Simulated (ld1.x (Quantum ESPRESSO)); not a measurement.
**What one change does to a pseudopotential (Fm, TM)**

| Property | Result |
| --- | --- |
| Element | Fm (Z = 100) |
| Generator | ld1.x (Quantum ESPRESSO) 7.5 |
| Type | norm-conserving Troullier–Martins (Kleinman–Bylander form) |
| Functional | PW91 |
| Relativity | scalar-relativistic |
| Frozen core | [Rn] |
| Valence charge | 14 |
| Reference configuration | 5f11 6d1 7s2 7p0 |
| Partial waves | 7s (bound): rc 2.55 bohr; 7p (bound, empty): rc 4.20 bohr; 6d (bound): rc 3.20 bohr; 5f (bound): rc 1.25 bohr |
| Local potential | all-electron potential smoothed inside 2.65 bohr (lloc = -2) |
| Core correction | Bessel-smoothed model core inside 1.00 bohr |

Change: all radii but the core radius scaled by about 0.93 (s 2.36, p 3.90, d 2.96, f 1.16 bohr); local potential all-electron potential smoothed inside 2.46 bohr (lloc = -2).

Cutoffs: the cutoffs (Ry, on a coarse ladder) from which the occupation-weighted sum of valence levels, in a spherical-Bessel basis at the reference potential, stays within 10 and 1 mRy of its value at 400 Ry; they do not see the model core or the augmentation charge, which bear on the density cutoff. Errors are all-electron minus pseudo energies relative to the spin-unpolarised reference configuration.

Task: Predict the effect on cutoff, ghosts and configuration errors.

Result: The potential gets neither clearly harder nor softer (180 Ry and 260 Ry → 180 Ry and 260 Ry); the f channel sets the loose cutoff, while the largest relative change is in s, which becomes harder; of the 7 tests that both files solve, the error grows in 1 and shrinks in 2 by more than 15 % and 0.3 meV (median size 606.3 → 508.7 meV); neither file shows a bound ghost at the reference potential, the only one tested.

```tsv
quantity	base	changed
cutoff, loose	180 Ry	180 Ry
cutoff, tight	260 Ry	260 Ry
loose cutoff by channel (10 mRy a level)	s 6 Ry, d 10 Ry, f 160 Ry	s 8 Ry, d 10 Ry, f 160 Ry
bound ghosts	none	none
error for 5f12 6d0 7s2 7p0, meV [ΔE -6.37 eV]	-597	-500
error for 5f12 6d0 7s1 7p0, meV [ΔE 0.41 eV]	-661	-573
error for 5f12 6d0 7s0 7p0, meV [ΔE 13.09 eV]	-738	-637
error for 5f11 6d0 7s2 7p0, meV [ΔE 4.87 eV]	-5.6	+21
error for 5f10 6d0 7s0 7p0, meV [ΔE 83.54 eV]	-1970	-2015
error for 5f11 6d0 7s0 7p0, meV [ΔE 40.34 eV]	-275	-280
error for 5f12 6d0 7s0 7p2, meV [ΔE 0.79 eV]	-606	-509
```

Base: These tests converged, but a pseudo level misses the all-electron one widely, so the file describes the atom poorly there or has found another state: 5f12 6d0 7s2 7p0: 5f by 1.1 eV; 5f10 6d0 7s0 7p0: empty 7p by 4.5 eV (a node warning on the way). Changed file: These tests converged, but a pseudo level misses the all-electron one widely, so the file describes the atom poorly there or has found another state: 5f10 6d0 7s0 7p0: empty 7s by 9.8 eV (a node warning on the way).

Run times: two timed runs behind this needed 2 s of wall time each, on one thread (processor not recorded).
